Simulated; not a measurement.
Species: Es2+. Configuration: [Rn] 5f11. All-electron calculation, Dirac Kohn-Sham, PBE, spin-unpolarised, spherical densities, finite nucleus; open shells are shared between the two j in proportion to 2j + 1; Fermi nuclear charge, rms radius 5.85 fm (estimated from 0.836 A^(1/3) + 0.57 fm). Program: a radial shooting solver on a logarithmic mesh with Libxc functionals. Some entries of the table are withheld. Estimate them.

| orbital | occ. | eigenvalue (eV) | <1/r> (bohr^-1) |
|---|---|---|---|
| 1s1/2 | 2 | -138601.4 | 140.5 |
| 2s1/2 | 2 | (1) | 36.18 |
| 2p1/2 | 2 | -25799.86 | (2) |
| 2p3/2 | 4 | -20250.88 | (3) |
| 3s1/2 | 2 | -6890.218 | 13.04 |
| 3p1/2 | 2 | -6494.363 | (4) |
| 3p3/2 | 4 | -5191.412 | (5) |
| 3d3/2 | 4 | -4566.122 | 9.845 |
| 3d5/2 | 6 | -4313.800 | 9.284 |
| 4s1/2 | 2 | -1837.449 | 5.598 |
| 4p1/2 | 2 | -1653.150 | 5.493 |
| 4p3/2 | 4 | -1301.095 | 4.456 |
| 4d3/2 | 4 | (6) | 4.282 |
| 4d5/2 | 6 | (7) | 4.084 |
| 4f5/2 | 6 | -561.8076 | 3.843 |
| 4f7/2 | 8 | -544.4613 | 3.769 |
| 5s1/2 | 2 | -430.4514 | 2.535 |
| 5p1/2 | 2 | -354.6741 | 2.425 |
| 5p3/2 | 4 | -264.4056 | 2.028 |
| 5d3/2 | 4 | -153.2787 | (8) |
| 5d5/2 | 6 | -139.8957 | (9) |
| 6s1/2 | 2 | -72.1112 | 1.051 |
| 6p1/2 | 2 | -49.7361 | 0.9311 |
| 6p3/2 | 4 | -35.9062 | 0.7582 |
| 5f5/2 | 4.71429 | -19.8467 | 1.196 |
| 5f7/2 | 6.28571 | -18.0522 | 1.156 |
| 7s1/2 | 0 | -15.5399 | 0.3844 |
| 6d3/2 | 0 | -13.5554 | 0.4873 |
| 6d5/2 | 0 | -12.7823 | 0.4600 |

Answer. 
(1) 2s1/2 eigenvalue (eV): -26646.73
(2) 2p1/2 <1/r> (bohr^-1): 36.24
(3) 2p3/2 <1/r> (bohr^-1): 24.82
(4) 3p1/2 <1/r> (bohr^-1): 12.97
(5) 3p3/2 <1/r> (bohr^-1): 9.941
(6) 4d3/2 eigenvalue (eV): -1009.233
(7) 4d5/2 eigenvalue (eV): -946.3699
(8) 5d3/2 <1/r> (bohr^-1): 1.808
(9) 5d5/2 <1/r> (bohr^-1): 1.729

The calculation behind this needed 0.22 s (wall time) on one thread (processor not recorded).
